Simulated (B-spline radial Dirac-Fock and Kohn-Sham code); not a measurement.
**Np³⁶⁺: scattering cross sections and density moments**

System: the Np³⁶⁺ ion in the configuration [Kr] 4d10 4f11.

Calculated with an atomic code on a B-spline grid, using configuration-average Dirac-Fock orbitals.

```
Sum of ⟨r⟩                          : 12.46 bohr
Sum of ⟨r²⟩                         : 3.992 bohr²
Sum of ⟨1/r⟩                        : 755.47 per bohr
Langevin diamagnetic susceptibility : -3.16 × 10⁻⁶ cm³/mol
Lamb shielding (α²/3)Σ⟨1/r⟩         : 13410 ppm
```

Coherent scattering is the Thomson cross section weighted by f₀², without anomalous dispersion; incoherent scattering is Klein-Nishina weighted by S. The Lamb formula is the non-relativistic shielding expression. Electron correlation is left out. A dash stands where the photon energy is too low for the approximation behind that column; near and below the binding energies the other columns are rough too.

| hν (keV) | coherent (b) | incoherent (b) | incoherent per electron (b) |
| --- | --- | --- | --- |
| 5 | 1992 | – | – |
| 8.0478 | 1767 | – | – |
| 10 | 1604 | – | – |
| 17.4793 | 1041 | 7.441 | 0.131 |
| 20 | 901.0 | 8.630 | 0.151 |
| 30 | 553.7 | 12.53 | 0.220 |
| 50 | 278.5 | 17.25 | 0.303 |
| 100 | 93.80 | 20.73 | 0.364 |
